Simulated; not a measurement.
Species: Sc12+. Configuration: [He] 2s2 2p4 3s1 (not the ground configuration).

Calculated with a radial shooting solver on a logarithmic mesh with Libxc functionals: Dirac Kohn-Sham, BLYP, spin-unpolarised, spherical densities, finite nucleus; open shells fill j = l - 1/2 first; Fermi nuclear charge, rms radius 3.5459 fm.

Energy parts (eV):
part                      energy
total                 -18395.829
kinetic                18587.675
electron-nucleus      -40106.519
Hartree                 3877.667
exchange-correlation    -754.651

Orbitals (lengths in bohr, moments of r in powers of bohr; r(90%) holds 90 % of the orbital's charge):
| orbital | occ. | eigenvalue (eV) | r(90%) | <r> | <r^2> |
|---|---|---|---|---|---|
| 1s1/2 | 2 | -4838.438 | 0.130 | 0.07288 | 0.007139 |
| 2s1/2 | 2 | -840.2178 | 0.505 | 0.3275 | 0.1262 |
| 2p1/2 | 2 | -769.3739 | 0.467 | 0.2863 | 0.1002 |
| 2p3/2 | 2 | -764.0450 | 0.470 | 0.2886 | 0.1017 |
| 3s1/2 | 1 | -308.2479 | 1.21 | 0.8340 | 0.7903 |
| 3p1/2 | 0 | -286.5325 | 1.21 | 0.8194 | 0.7733 |
| 3p3/2 | 0 | -285.3763 | 1.22 | 0.8230 | 0.7798 |
| 3d3/2 | 0 | -255.8089 | 1.14 | 0.7484 | 0.6480 |
| 3d5/2 | 0 | -255.5897 | 1.15 | 0.7494 | 0.6495 |
| 4s1/2 | 0 | -160.0089 | 2.22 | 1.585 | 2.820 |
| 4f5/2 | 0 | -133.3728 | 2.03 | 1.403 | 2.191 |
| 4f7/2 | 0 | -133.3453 | 2.03 | 1.403 | 2.192 |

The highest occupied level is 3s1/2 at -308.25 eV. Summed over all electrons, <r^2> = 1.461 bohr^2, which gives a Langevin (diamagnetic) susceptibility term of -1.16 x 10^-6 cm^3/mol. The density falls to 0.001 e/bohr^3 at r = 1.71 bohr.

Cost: the run behind this took 0.09 s (wall time) on one thread (processor not recorded).
